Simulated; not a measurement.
The numbers below are computed, except where a source is named.
Correlation energies from several functionals, in hartree. Species: Si11+ [He] 2s1; Cu+ [Ar] 3d10. Level of theory: non-relativistic Kohn-Sham, r2SCAN, spin-polarised, spherical densities, point nucleus; meta-GGA in the generalised Kohn-Sham scheme (a radial shooting solver on a logarithmic mesh with Libxc functionals). Every spin shell is full or empty, so the densities are truly spherical. Functionals are evaluated on that one density, not self-consistently.

functional,Si11+,Cu+
PW92,-0.26674,-2.5158
VWN5,-0.26778,-2.5278
PZ,-0.26630,-2.5112
Wigner,-0.11718,-1.4926
Chachiyo,-0.26330,-2.4768
PBE,-0.058577,-1.3290
LYP,-0.085509,-1.3509
P86,-0.10657,-1.5046
PW91,-0.077762,-1.4428
OP (B88),-0.085446,-1.3077
TPSS,-0.056828,-1.3322
revTPSS,-0.058983,-1.3531
SCAN,-0.059844,-1.3414
B95,-0.095660,-1.5870

Cost: of two timed runs behind this, the shorter took 0.12 s of wall time and the longer 0.25 s, on one thread (processor not recorded).
